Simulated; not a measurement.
Reactions of C3H7FO2 (`CCOC(O)F`).

Calculated with an electronic-structure code (gas phase, PBE0-D4/def2-TZVP geometries, no zero-point term in ΔE). CCSD(T)/CBS is the MP2 limit (def2-TZVPP, def2-QZVPP) plus CCSD(T) − MP2 in def2-TZVPP, frozen cores. This one scheme is used for every species, atoms too. No spin–orbit coupling; open shells (•) take unrestricted orbitals. Spin–orbit coupling would lower the free atoms: a little for C, F, O. Each species was taken in one conformer, which may not be the lowest.

Order these by ΔE at CCSD(T)/CBS, lowest first. (Best estimate.)
A. `CCOC(O)F` + `O[SiH2]O` → `O[SiH2]OC(O)F` + `CCO`
B. `CCOC(O)F` → 3 C• + F• + 7 H• + 2 O•
C. `CCOC(O)F` + H–F → `CCOC(F)F` + H₂O
D. `CCOC(O)F` + H₂ → `CCOCF` + H₂O
E. `CCOC(O)F` → `OCC(O)CF`
F. `CCOC(O)F` → `OC(O)F` + `C=C`

D (-0.58 eV), C (-0.02 eV), A (+0.08 eV), E (+0.34 eV), F (+0.73 eV), B (+53.02 eV).

Largest T1 diagnostic: 0.012, for `O[SiH2]OC(O)F`.

Wall-clock times of runs on species here: PBE0-D4/def2-TZVP vibrational analysis (9 runs), 0.15 s to 3.2 min each. They ran on 2 to 4 threads of various AMD EPYC and Arm Neoverse processors (where recorded). Some shared hosts; development build.
